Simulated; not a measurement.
Zr V, configuration [Ar] 3d10 4s2 4p5.5 5p0.5 (fractional occupations, a model configuration).

Method: scalar-relativistic Kohn-Sham, PBEsol, spin-polarised, spherical densities, point nucleus; open shells are filled with parallel spins first (spin-orbit coupling, left out, can overturn this in heavy ions); computed with a radial shooting solver on a logarithmic mesh with Libxc functionals.

Energy parts (hartree):
part                       energy
total                 -3592.80905
kinetic                3694.11711
electron-nucleus      -8591.50821
Hartree                1414.99903
exchange-correlation   -110.41698

Orbitals (lengths in bohr, moments of r in powers of bohr; r(90%) holds 90 % of the orbital's charge):
| orbital | occ. | eigenvalue (hartree) | r(90%) |
|---|---|---|---|
| 1s up | 1 | -656.3964 | 0.0664 |
| 1s down | 1 | -656.3929 | 0.0664 |
| 2s up | 1 | -92.48178 | 0.251 |
| 2s down | 1 | -92.47965 | 0.251 |
| 2p up | 3 | -82.68100 | 0.231 |
| 2p down | 3 | -82.67772 | 0.231 |
| 3s up | 1 | -16.60482 | 0.679 |
| 3s down | 1 | -16.60088 | 0.679 |
| 3p up | 3 | -13.41250 | 0.700 |
| 3p down | 3 | -13.40805 | 0.700 |
| 3d up | 5 | -8.17069 | 0.727 |
| 3d down | 5 | -8.16582 | 0.726 |
| 4s up | 1 | -3.65678 | 1.71 |
| 4s down | 1 | -3.63177 | 1.71 |
| 4p up | 3 | -2.81098 | 1.91 |
| 4p down | 2.5 | -2.78559 | 1.91 |
| 4d up | 0 | -1.59653 | 2.52 |
| 4d down | 0 | -1.57017 | 2.51 |
| 5s up | 0 | -1.29609 | 3.79 |
| 5s down | 0 | -1.26180 | 3.74 |
| 5p up | 0.5 | -1.06368 | 4.29 |

The highest occupied level is 5p up at -28.944 eV. The configuration is held as typed, so some empty levels lie below it. Summed over all electrons, <r^2> = 23.48 bohr^2, which gives a Langevin (diamagnetic) susceptibility term of -18.6 x 10^-6 cm^3/mol. The density falls to 0.001 e/bohr^3 at r = 3.63 bohr. Spin moment in Bohr magnetons: 1.

Time and hardware: the run behind this took 0.15 s of wall time on one thread (processor not recorded).
